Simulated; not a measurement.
Results of a calculation; reference values are marked as such.
H, configuration 1s0.5 2s0.5 (fractional occupations, a model configuration).

Code: a radial shooting solver on a logarithmic mesh with Libxc functionals. Model: non-relativistic Kohn-Sham, PBE, spin-polarised, spherical densities, point nucleus; open shells are filled with parallel spins first.

Energy parts (hartree):
| part | energy |
|---|---|
| total | -0.33855 |
| kinetic | 0.33561 |
| electron-nucleus | -0.64462 |
| Hartree | 0.14595 |
| exchange-correlation | -0.17550 |

Orbitals (lengths in bohr, moments of r in powers of bohr; r(90%) holds 90 % of the orbital's charge):
| orbital | occ. | eigenvalue (hartree) | r(90%) |
|---|---|---|---|
| 1s up | 0.5 | -0.42755 | 2.45 |
| 2s up | 0.5 | -0.05262 | 10.5 |
| 2p up | 0 | -0.03873 | 10.8 |

The highest occupied level is 2s up at -1.432 eV. Summed over all electrons, <r^2> = 29.06 bohr^2, which gives a Langevin (diamagnetic) susceptibility term of -23 x 10^-6 cm^3/mol. The density falls to 0.001 e/bohr^3 at r = 2.47 bohr. The spin density at the nucleus is 0.2123 e/bohr^3 (1s 0.2009, 2s 0.0114), a Fermi contact field of 11.1 T. Spin moment in Bohr magnetons: 1. Virial ratio -V/T = 2.00875. The electron density at the nucleus is 0.2123 e/bohr^3.

Run on one thread of a shared host, so times are rough (Arm Neoverse N1): 0.11 s of CPU time, 0.11 s wall, 22 iterations on 2597 mesh points.
